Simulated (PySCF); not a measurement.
Choosing a molecule for a target property.

All species are isolated and taken at one optimised geometry, non-relativistic unless stated; the electronic structure was computed with PySCF and density fitting.

Dipoles, sizes and rotational constants follow the conformer. The torsions of the flexible species, by atom-mapped SMILES:
- `[CH3:1][CH2:2][CH2:3][S:4](=[O:5])(=[O:6])[Cl:7]`: C1–C2–C3–S4 73°, C2–C3–S4–O5 176°
- `[CH:1]#[C:2][B:3]([OH:4])[OH:5]`: H–O4–B3–C2 1°, H–O5–B3–C2 180°
- `[CH2:1]=[C:2]=[C:3]=[CH:4][n:5]1[cH:6][cH:7][cH:8][cH:9]1`: C3–C4–N5–C6 180°
- `[CH2:1]=[C:2]=[CH:3][c:4]1[cH:5][cH:6][cH:7][cH:8][n:9]1`: C2–C3–C4–C5 0°

(1) Wanted: electronic spatial extent ⟨r²⟩ about the centre of nuclear charge above 1400 bohr² (B3LYP/def2-SVPD) and lowest singlet excitation below 4 eV (TDDFT B3LYP/def2-SVPD), at PBE0-D3(BJ)/def2-SVP geometries. Which candidate meets both?
A. `C#CB(O)O`
B. `O=S(Cl)(CCC)=O`
C. `c1cccn1C=C=C=C`
D. `C=C=Cc1ccccn1`

(2) Wanted: lowest triplet excitation (Tamm–Dancoff) above 4.73 eV (TDA B3LYP/def2-SVPD) and HOMO energy above -10 eV (B3LYP/def2-SVPD), at PBE0-D3(BJ)/def2-SVP geometries. Which candidate meets both?
A. `C=C=Cc1ccccn1`
B. `C#CB(O)O`
C. `CCCS(=O)(=O)Cl`
D. `[OH2]->[Al]([F])([F])[F]`

(3) Wanted: dipole moment below 1.8 D (B3LYP/def2-SVPD) and HOMO–LUMO gap below 6 eV (B3LYP/def2-SVPD), at PBE0-D3(BJ)/def2-SVP geometries. Which candidate meets both?
A. `C#CB(O)O`
B. `C=C=Cc1ccccn1`
C. `O=S(Cl)(CCC)=O`
D. `c1cccn1C=C=C=C`

Answers

(1) C. Computed values:
```
       species  electronic spatial extent ⟨r²⟩ about the centre of nuclear charge  lowest singlet excitation
      C#CB(O)O                                                          430 bohr²                    5.60 eV
O=S(Cl)(CCC)=O                                                         1107 bohr²                    5.30 eV
 C=C=Cc1ccccn1                                                         1330 bohr²                    4.53 eV
c1cccn1C=C=C=C                                                         1541 bohr²                    3.74 eV
```

(2) B. Computed values:
```csv
species,lowest triplet excitation (Tamm–Dancoff),HOMO energy
C=C=Cc1ccccn1,3.33 eV,-6.61 eV
CCCS(=O)(=O)Cl,4.68 eV,-8.88 eV
C#CB(O)O,4.79 eV,-8.09 eV
[OH2]->[Al]([F])([F])[F],7.99 eV,-10.56 eV
```

(3) D. Computed values:
```csv
species,dipole moment,HOMO–LUMO gap
c1cccn1C=C=C=C,0.56 D,4.15 eV
C#CB(O)O,1.47 D,7.24 eV
C=C=Cc1ccccn1,2.12 D,5.17 eV
O=S(Cl)(CCC)=O,4.31 D,6.57 eV
```

Time and hardware: 5 timed runs behind this (TDDFT B3LYP/def2-SVPD; inputs of 7 to 16 atoms) took 7.9 s to 4 min of wall time each (median 68 s), on one thread of Arm Neoverse V2 (where recorded). Some hosts were shared, so the times are rough.
